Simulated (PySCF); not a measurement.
Someone meant to run DF-MP2/def2-SVP (PySCF) on HCl2FSi, singlet, at a GFN2-xTB geometry.

PySCF was given this input:
```python
from pyscf import gto, scf, mp

mol = gto.M(
    atom='''
Si    0.004010    0.406522    0.356339
F    -0.113682    1.653314   -0.650913
Cl   -1.624267   -0.708086    0.078774
Cl    1.677728   -0.561506   -0.125606
H     0.058174    1.011940    1.665624
''',
    basis='def2-svp',
    charge=0,
    spin=0,
    verbose=3,
)

mf = scf.RHF(mol)
mf = mf.density_fit(auxbasis='def2-universal-jkfit')
mf.kernel()

pt = mp.MP2(mf, frozen=[1, 2, 3, 4, 5, 6, 7, 8, 9, 10, 11, 12, 13, 14, 15, 16])
pt.kernel()
print('E(MP2) = %.10f' % pt.e_tot)
```

Output, abridged:

```
converged SCF energy = -1307.65292400246
E(DFRMP2) = -1308.14296635481  E_corr = -0.490042352352372
E(SCS-DFRMP2) = -1308.12592351752  E_corr = -0.472999515064956
E(MP2) = -1308.1429663548
```

Find the mistake and give the fix.

The frozen orbitals were listed from 1, but PySCF counts from 0. The run ends without an error, but with the wrong result: -1308.14297 Eh against -1308.19435 Eh for the correct input (32.24 kcal/mol). Signs: MP2 correlation energy -0.4900 Eh in place of -0.5414 Eh. Mend: frozen=16.
```diff
-pt = mp.MP2(mf, frozen=[1, 2, 3, 4, 5, 6, 7, 8, 9, 10, 11, 12, 13, 14, 15, 16])
+pt = mp.MP2(mf, frozen=16)
 pt.kernel()
```
